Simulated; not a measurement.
All-electron atom: the caesium ion Cs2+ in [Kr] 4d10 5s2 5p5. All-electron calculation, scalar-relativistic Kohn-Sham, LDA (Slater exchange, Perdew-Wang correlation), spin-polarised, spherical densities, point nucleus; open shells are filled with parallel spins first (spin-orbit coupling, left out, can overturn this in heavy ions). Program: a radial shooting solver on a logarithmic mesh with Libxc functionals.

Normalised radial functions P(r) = r R(r), r in bohr:

| r | 5s up | 5s down | 5p down |
|---|---|---|---|
| 0.001598 | 0.0431 | 0.0432 | 0.0012 |
| 0.002115 | 0.0540 | 0.0541 | 0.0020 |
| 0.002821 | 0.0673 | 0.0674 | 0.0033 |
| 0.003732 | 0.0822 | 0.0824 | 0.0053 |
| 0.004938 | 0.0984 | 0.0986 | 0.0087 |
| 0.006534 | 0.1146 | 0.1149 | 0.0140 |
| 0.008645 | 0.1283 | 0.1286 | 0.0222 |
| 0.01144 | 0.1354 | 0.1357 | 0.0349 |
| 0.01514 | 0.1299 | 0.1302 | 0.0536 |
| 0.02019 | 0.1037 | 0.1039 | 0.0803 |
| 0.02671 | 0.0516 | 0.0517 | 0.1136 |
| 0.03534 | -0.0278 | -0.0278 | 0.1502 |
| 0.04676 | -0.1225 | -0.1227 | 0.1799 |
| 0.06187 | -0.2007 | -0.2011 | 0.1840 |
| 0.08186 | -0.2125 | -0.2130 | 0.1381 |
| 0.1083 | -0.1129 | -0.1132 | 0.0270 |
| 0.1445 | 0.0951 | 0.0953 | -0.1345 |
| 0.1911 | 0.2874 | 0.2881 | -0.2590 |
| 0.2529 | 0.2919 | 0.2925 | -0.2400 |
| 0.3346 | 0.0218 | 0.0217 | -0.0245 |
| 0.4428 | -0.3536 | -0.3545 | 0.2784 |
| 0.5858 | -0.4704 | -0.4712 | 0.4179 |
| 0.7751 | -0.1230 | -0.1223 | 0.2095 |
| 1.034 | 0.4852 | 0.4872 | -0.2721 |
| 1.368 | 0.8721 | 0.8727 | -0.6921 |
| 1.81 | 0.8339 | 0.8323 | -0.8172 |
| 2.395 | 0.5162 | 0.5157 | -0.6400 |
| 3.169 | 0.2068 | 0.2081 | -0.3451 |
| 4.192 | 0.0498 | 0.0508 | -0.1219 |
| 5.547 | 0.0064 | 0.0066 | -0.0256 |

5s up: eigenvalue -43.198 eV, 4 radial nodes at r = 0.0323, 0.128, 0.340, 0.824 bohr, <r> = 1.70 bohr, 90 % of the charge inside 2.45 bohr. 5s down: eigenvalue -42.541 eV, 4 radial nodes at r = 0.0323, 0.128, 0.340, 0.823 bohr, <r> = 1.70 bohr, 90 % of the charge inside 2.45 bohr. 5p down: eigenvalue -28.611 eV, 3 radial nodes at r = 0.114, 0.342, 0.887 bohr, <r> = 1.99 bohr, 90 % of the charge inside 2.90 bohr.

The run behind this needed 0.22 s on one thread (processor not recorded).
